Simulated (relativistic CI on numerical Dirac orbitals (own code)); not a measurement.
# Level scheme of Rn⁴⁴⁺

These numbers are calculated, not measured: Dirac-Coulomb-Breit CI, separate exchange-only KLI orbitals for each configuration, QED by a radiative potential, unscaled Slater integrals (own radial code, finite nucleus).

Configurations in the expansion (outside the closed core [Ar] 3d10): 4s²4p⁶4d⁶, 4s²4p⁶4d⁵4f, 4s²4p⁵4d⁷, 4s²4p⁴4d⁸, 4s4p⁶4d⁷, 4s4p⁶4d⁶4f, 4p⁶4d⁸, 4s4p⁵4d⁸, 4s²4p⁶4d⁵5s, 4s²4p⁶4d⁵5d, 4s²4p⁴4d⁷5s, 4s²4p⁶4d⁴5s², 4s4p⁶4d⁶5s, 4s²4p⁶4d⁵6s, 4p⁶4d⁷5s, 4p⁶4d⁷5p. Levels of other configurations are missing.

The lowest level is 4s²4p⁶4d⁶ ³F4, with 41 % of that term; Hund's rules for 4s²4p⁶4d⁶ give ⁵D with J = 4, of which the calculation keeps J, while another term leads.

```tsv
No.	Configuration	Term	J	E (cm⁻¹)	%	Lifetime (s)	jj configuration (%)
1	4s²4p⁶4d⁶	³F	4	0	41		4d5/2^2 (98)
2	4s²4p⁶4d⁶	³P	2	27612	39	1.61e+02	4d5/2^2 (98)
3	4s²4p⁶4d⁶	³P	0	97403	55	4.30e-01	4d5/2^2 (94)
4	4s²4p⁶4d⁶	⁵D	3	288005	60	1.61e-06	4d3/2^3 4d5/2^3 (98)
5	4s²4p⁶4d⁶	⁵D	4	295625	45	1.79e-06	4d3/2^3 4d5/2^3 (98)
6	4s²4p⁶4d⁶	⁵D	1	305147	46	1.43e-06	4d3/2^3 4d5/2^3 (98)
7	4s²4p⁶4d⁶	³G	5	331775	62	7.90e-06	4d3/2^3 4d5/2^3 (100)
8	4s²4p⁶4d⁶	³H	6	335613	66	2.27e-02	4d3/2^3 4d5/2^3 (100)
9	4s²4p⁶4d⁶	³F	2	352535	47	2.66e-06	4d3/2^3 4d5/2^3 (98)
10	4s²4p⁶4d⁶	³D	3	360746	33	4.10e-06	4d3/2^3 4d5/2^3 (99)
11	4s²4p⁶4d⁶	³P	0	393400	64	9.30e-05	4d3/2^3 4d5/2^3 (92)
12	4s²4p⁶4d⁶	³P	1	412506	68	3.56e-06	4d3/2^3 4d5/2^3 (98)
13	4s²4p⁶4d⁶	³D	2	416084	30	1.65e-05	4d3/2^3 4d5/2^3 (94)
14	4s²4p⁶4d⁶	¹G	4	416560	45	8.25e-05	4d3/2^3 4d5/2^3 (97)
15	4s²4p⁶4d⁶	³F	3	422922	56	6.65e-06	4d3/2^3 4d5/2^3 (100)
16	4s²4p⁶4d⁶	⁵D	2	598543	65	7.57e-07	4d3/2^2 4d5/2^4 (98)
17	4s²4p⁶4d⁶	⁵D	0	609137	65	6.77e-07	4d3/2^2 4d5/2^4 (98)
18	4s²4p⁶4d⁶	³H	4	628024	42	9.40e-07	4d3/2^2 4d5/2^4 (99)
19	4s²4p⁶4d⁶	⁵D	3	637758	32	1.00e-06	4d3/2^2 4d5/2^4 (96)
20	4s²4p⁶4d⁶	³H	5	648639	62	1.65e-06	4d3/2^2 4d5/2^4 (100)
21	4s²4p⁶4d⁶	¹I	6	666669	66	2.74e-06	4d3/2^2 4d5/2^4 (100)
22	4s²4p⁶4d⁶	³F	3	670993	42	1.47e-06	4d3/2^2 4d5/2^4 (99)
23	4s²4p⁶4d⁶	³D	1	675657	51	1.19e-06	4d3/2^2 4d5/2^4 (97)
24	4s²4p⁶4d⁶	¹G	4	690907	49	1.92e-06	4d3/2^2 4d5/2^4 (98)
25	4s²4p⁶4d⁶	³F	2	691768	35	1.66e-06	4d3/2^2 4d5/2^4 (97)
26	4s²4p⁶4d⁶	³F	2	735628	66	1.09e-06	4d3/2^2 4d5/2^4 (98)
27	4s²4p⁶4d⁶	³F	4	757964	61	1.74e-06	4d3/2^2 4d5/2^4 (99)
28	4s²4p⁶4d⁶	¹D	2	823319	77	1.89e-06	4d3/2^2 4d5/2^4 (97)
29	4s²4p⁶4d⁶	¹S	0	890365	80	1.37e-06	4d3/2^2 4d5/2^4 (96)
30	4s²4p⁶4d⁶	³P	1	936436	59	4.63e-07	4d3/2 4d5/2^5 (99)
```

Energies count from the lowest computed level; lifetimes are radiative, by E1, M1, E2, M2 decay to levels of this space only. Filled j subshells are mostly left out of the jj labels.

The mean weight of the leading LS term, summed over parents, in these 30 levels is 54 %, and that of the leading jj configuration (from the same eigenvectors) 98 %, so jj coupling describes them better and the LS labels are nominal.

At this charge energies of transitions that change n are usually good to better than 1 %, and those within a shell (Δn = 0) to a few per cent.

LS names give the leading component of a level, which can be under half, so a name can repeat, a term be missing and a line seem to break the LS rules.

Run time: the run behind this needed 4.9 s (wall time) on one thread (processor not recorded).
